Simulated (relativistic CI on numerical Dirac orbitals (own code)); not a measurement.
# Rn41+: sensitivity of the levels to the model

Base calculation: Dirac-Coulomb-Breit CI, separate exchange-only KLI orbitals for each configuration, model QED (radiative potential, 1s self-energy scaled to tabulated hydrogen-like ionisation energies), unscaled Slater integrals.

Configurations in the expansion (outside the closed core [Ar] 3d10): 4s2 4p6 4d9, 4s2 4p6 4d8 4f, 4s2 4p5 4d10, 4s 4p6 4d10, 4s2 4p5 4d9 4f, 4s 4p6 4d9 4f, 4s2 4p6 4d8 5s, 4s2 4p6 4d7 4f 5s, 4s2 4p6 4d8 5p, 4s2 4p5 4d9 5s, 4s2 4p6 4d8 5f, 4s2 4p6 4d7 5s 5p, 4p6 4d10 4f, 4s2 4p5 4d9 5d, 4s 4p6 4d9 5s, 4s2 4p6 4d8 6p, 4p6 4d10 5p, 4p6 4d9 4f2, 4p6 4d8 4f3, 4p5 4d10 4f2, 4p5 4d9 4f3, 4p6 4d8 4f2 5s, 4p6 4d10 5s, 4p5 4d10 4f 5s, 4p6 4d9 5s2, 4p6 4d8 4f 5s2, 4p5 4d10 5s2, 4p5 4d9 4f 5s2. Double excitations out of closed p, d and f shells are left out; levels of such configurations are missing from the list, as are those of other unlisted configurations, and high levels can miss mixing partners. These lack a partner that the ground configuration has and come out too high: 4s2 4p6 4d8 5p, 4s2 4p5 4d9 5s, 4s2 4p6 4d8 5f, 4s2 4p5 4d9 5d, 4s2 4p6 4d8 6p.

Variants: (1) valence Slater integrals scaled by 0.9; (2) one mean potential for all configurations; (3) non-relativistic limit. Shifts of the energy above 4s2 4p6 4d9 2D_5/2, in cm⁻¹, for the lowest level and the first level of each name with at least 55 % of one term (blank where a level changes its place among those of its configuration and J or its character, or is not in the variant):

```
                  Level     Base   Δ(1)   Δ(2)     Δ(3)
     4s2 4p6 4d9 2D_5/2        0      0      0        0
     4s2 4p6 4d9 2D_3/2   308156   -341    +30  -308156
4s2 4p6 4d8 4f 4I°_15/2  2117772  +5028  -1288  -102934
4s2 4p6 4d8 4f 4H°_13/2  2138913  +3277  -1287  -114059
 4s2 4p6 4d8 4f 4F°_3/2  2300980         -1306         
4s2 4p6 4d8 4f 4I°_11/2  2352329  +3791  -1307         
4s2 4p6 4d8 4f 2K°_13/2  2375517  +1533  -1297         
4s2 4p6 4d8 4f 2K°_15/2  2454899  +1521  -1321  -390609
4s2 4p6 4d8 4f 2I°_11/2  2464041  -6174  -1293
```

At this charge energies of transitions that change n are usually good to better than 1 %, and those within a shell (Δn = 0) to a few per cent.

Ionisation energy from the two ground configurations alone: base 2093.59 eV. The NIST ASD value (theoretical) is 2094 eV.

LS names give the leading component of a level, which can be under half, so a name can repeat, a term be missing and a line seem to break the LS rules.

Time and hardware: 4 timed runs behind this took 4.4 to 5.7 s of wall time each, on one thread of Intel Xeon 6975P-C (Granite Rapids). The hosts were shared, so the times are rough.
